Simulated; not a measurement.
The same path of BClH2O + H2S (8 atoms, charge 0, multiplicity 1) was run twice with different band settings. Lost on the way: S6–H8. Made: B1–S6, O2–H8.

All numbers below come from an electronic-structure code, RKS B3LYP-D4/6-31G*.

Relaxed end points:

```xyz
8
Properties=species:S:1:pos:R:3
B -0.051 -0.383 0.144
O -0.464 -0.871 1.330
H -1.412 -0.720 1.462
Cl 1.675 -0.545 -0.249
H -0.777 0.104 -0.665
S 0.427 2.670 1.545
H 1.306 2.742 0.523
H 1.203 1.810 2.237
```

```xyz
8
Properties=species:S:1:pos:R:3
B 0.159 0.562 0.150
O -0.025 -0.080 1.766
H -0.608 -0.862 1.760
Cl 1.485 -0.482 -0.530
H -0.922 0.380 -0.326
S 0.486 2.378 0.462
H 1.798 2.284 0.772
H -0.467 0.629 2.273
```

Common settings: movable images 7; climbing image yes; spring 5.0 eV/Å²; optimiser quadratic models (default); force threshold 0.05 eV/Å; iteration limit 60; end points relaxed.

| run | start path |
| --- | --- |
| 1 | through a guess of the saddle point |
| 2 | straight line |

Task: What does each run give, and how far can it be trusted?

Result: Run 1: converged after 20 iterations, highest image 1.212 eV above the first end. A vibrational analysis at the climbing image gives one clearly imaginary mode, 1263i cm⁻¹: a first-order saddle point.
Run 2: converged after 15 iterations, highest image 1.212 eV above the first end. Another band between the same ends (7 images) ends at a top of the same energy, where a vibrational analysis finds 1 clearly imaginary mode.
The orbitals stay closed-shell, which can raise the energy where a bond breaks towards radicals; this wasn't checked here.

Wall times: B3LYP-D4/6-31G* relaxation (2 runs, 8 atoms), 94 s to 1.7 min each; B3LYP-D4/6-31G* vibrational analysis, 1.8 min; B3LYP-D4/6-31G* path search (2 runs, 8 atoms), 5.9 to 7.7 min each. They ran on one thread of Arm Neoverse V1. Launch command: `dft run input.yaml --threads 1 --pin off --max-ram 2048MiB --backend cpu --events-out ev --progress --plain --runs-dir out`. This isn't a like-for-like benchmark. The hosts were shared with other jobs. The program was a development build.
